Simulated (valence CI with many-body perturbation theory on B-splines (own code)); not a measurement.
## Energy levels of Og³⁶⁺

Computed by valence CI with perturbative core correlation (CI+MBPT): four valence electrons over a frozen Dirac-Fock core [Xe] 4f14 5d10, a basis of 7 s, 7 p, 7 d, 7 f, 4 g, 2 h functions for each j, with the one-electron correlation potential Σ1 (screened to all orders), the two-electron term Σ2, the three-electron term Σ3, Breit, model QED; selected single and double excitations, second order for the rest, scaled by the run's own slope (own B-spline code, finite nucleus).

No measured spectrum was set against this ion. As an estimate, large intervals hold to a few tenths of a per cent, small ones and those within an open d or f shell to about a per cent. The start configuration was taken from a lighter ion of the sequence.

Levels 181 to 196 of 196, with energies above the lowest level, (5f5/2^4) J=4. "Leading %" is the weight of the configuration and term that name the level; weights of strongly mixed levels are sums over their largest components and can fall short. In the jj column 3d3/2^4 stands for four electrons in 3d with j = 3/2. Lifetimes count E1, E2, E3, M1 and M2 decay at the calculated energies, and are blank where another channel may lead or the interval is too uncertain; long ones can be off by a factor of two.

| No. | Configuration | Term | J | E (cm⁻¹) | Leading % | Leading jj | Lifetime |
| --- | --- | --- | --- | --- | --- | --- | --- |
| 181 | 5f3 6s | 3G° | 5 | 512280 | 50 | 5f7/2^3 6s (95 %) | 545 ns |
| 182 | 5f3 6s | 3I° | 7 | 513270 | 42 | 5f7/2^3 6s (97 %) | 353 ns |
| 183 | 5f2 6s2 | 3H | 5 | 515710 | 97 | 5f5/2 5f7/2 6s^2 (97 %) | 983 ns |
| 184 | 5f3 6s | 3H° | 6 | 521610 | 52 | 5f7/2^3 6s (95 %) | 491 ns |
| 185 | 5f3 6s | 1G° | 4 | 524750 | 31 | 5f7/2^3 6s (97 %) | 318 ns |
| 186 | 5f2 6s2 | 3F | 3 | 525840 | 97 | 5f5/2 5f7/2 6s^2 (97 %) | 644 ns |
| 187 | 5f2 6s2 | 1G | 4 | 525880 | 41 | 5f5/2 5f7/2 6s^2 (96 %) | 445 ns |
| 188 | 5f3 6s | 3P° | 2 | 528560 | 35 | 5f7/2^3 6s (97 %) | 389 ns |
| 189 | 5f3 6s | 3D° | 1 | 532990 | 41 | 5f7/2^3 6s (98 %) | 409 ns |
| 190 | 5f3 6s | 3G° | 5 | 536820 | 36 | 5f7/2^3 6s (97 %) | 255 ns |
| 191 | 5f2 6s2 | 1I | 6 | 550580 | 67 | 5f5/2 5f7/2 6s^2 (94 %) | 594 ns |
| 192 | 5f2 6s2 | 3P | 2 | 550640 | 51 | 5f5/2 5f7/2 6s^2 (95 %) | 242 ns |
| 193 | 5f4 | 1S | 0 | 554950 | 51 | 5f7/2^4 (78 %) | 2.06 μs |
| 194 | 5f2 6s2 | 3P | 1 | 562840 | 98 | 5f5/2 5f7/2 6s^2 (98 %) | 214 ns |
| 195 | 5f3 6s | 3F° | 3 | 566100 | 35 | 5f7/2^3 6s (76 %) | 152 ns |
| 196 | 5f3 6s | 3F° | 2 | 567900 | 47 | 5f7/2^3 6s (86 %) | 173 ns |

The run behind this took 4.1 min of wall time on one thread of Intel Xeon at 2.3 GHz. The host was shared with other jobs, which can slow a run.
